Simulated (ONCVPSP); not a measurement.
# aluminium (Al) ONCV: all-electron and pseudo phase curves

- Element: Al (Z = 13)
- Generator: ONCVPSP 4.0.1
- Type: optimised norm-conserving Vanderbilt (ONCV)
- Functional: PBE
- Relativity: scalar-relativistic
- Frozen core: [Ne]
- Valence charge: 3
- Reference configuration: 3s2 3p0.5 (charge +0.5)
- Partial waves: 3s: rc 1.60 bohr, ncon 4, nbas 9, qcut 3.5 1/bohr, 3 projectors, debl 1.2 Ha; 3p: rc 2.45 bohr, ncon 4, nbas 7, qcut 2.7 1/bohr, 2 projectors, debl 3 Ha
- Local potential: polynomial inside 1.35 bohr (lpopt 5, dvloc0 3 Ha)
- Core correction: polynomial model core, fcfact 0.3

The phase is arctan(r·R′/R) of the radial function R(r), unwrapped; energies in Ha, scanned from -2 to 5 Ha. A pole is an energy at which the radial function vanishes at the test radius. The pseudo phase is shifted by a multiple of π to meet the all-electron one at the reference energy, and phase errors are pseudo minus all-electron; the curves can meet again beyond the range given. Levels narrower than the energy grid can be missing from the lists of poles.

Problem. For each channel, where are the poles, and over which energies does the pseudopotential scatter like the atom?

Solution.

```tsv
channel	radius (bohr)	reference energy (Ha)	poles, all-electron	poles, pseudo	unbroken range about the reference energy with phases within 0.05 rad	phase error 1 Ha above the reference energy (rad)
s	1.62	-0.41	3.29	3.29	the whole range	+0.000
p	2.49	-0.21	0.76, 4.46	0.75, 4.38	the whole range	-0.002
```

Note: ghosts flagged at negative energy: s at -101.6 eV; GHOST(+) flags only above 600 eV. A true bound ghost makes a file unfit for plane-wave use.

Phases in the p channel:

```json
{"E (Ha)": "-1.98", "all-electron": "1.279", "pseudo": "1.276"}
{"E (Ha)": "-1.62", "all-electron": "1.223", "pseudo": "1.221"}
{"E (Ha)": "-1.26", "all-electron": "1.129", "pseudo": "1.127"}
{"E (Ha)": "-0.90", "all-electron": "0.929", "pseudo": "0.927"}
{"E (Ha)": "-0.54", "all-electron": "0.326", "pseudo": "0.324"}
{"E (Ha)": "-0.18", "all-electron": "-0.844", "pseudo": "-0.844"}
{"E (Ha)": "0.18", "all-electron": "-1.317", "pseudo": "-1.318"}
{"E (Ha)": "0.54", "all-electron": "-1.499", "pseudo": "-1.501"}
{"E (Ha)": "0.90", "all-electron": "-1.612", "pseudo": "-1.614"}
{"E (Ha)": "1.26", "all-electron": "-1.719", "pseudo": "-1.723"}
{"E (Ha)": "1.62", "all-electron": "-1.883", "pseudo": "-1.890"}
{"E (Ha)": "1.98", "all-electron": "-2.359", "pseudo": "-2.375"}
{"E (Ha)": "2.34", "all-electron": "-3.817", "pseudo": "-3.824"}
{"E (Ha)": "2.70", "all-electron": "-4.359", "pseudo": "-4.359"}
{"E (Ha)": "3.06", "all-electron": "-4.518", "pseudo": "-4.519"}
{"E (Ha)": "3.42", "all-electron": "-4.596", "pseudo": "-4.598"}
{"E (Ha)": "3.78", "all-electron": "-4.646", "pseudo": "-4.649"}
{"E (Ha)": "4.14", "all-electron": "-4.683", "pseudo": "-4.689"}
{"E (Ha)": "4.50", "all-electron": "-4.715", "pseudo": "-4.724"}
{"E (Ha)": "4.86", "all-electron": "-4.747", "pseudo": "-4.763"}
```

Time and hardware: the ONCVPSP run behind this took 3.9 s of wall time on one thread (processor not recorded).
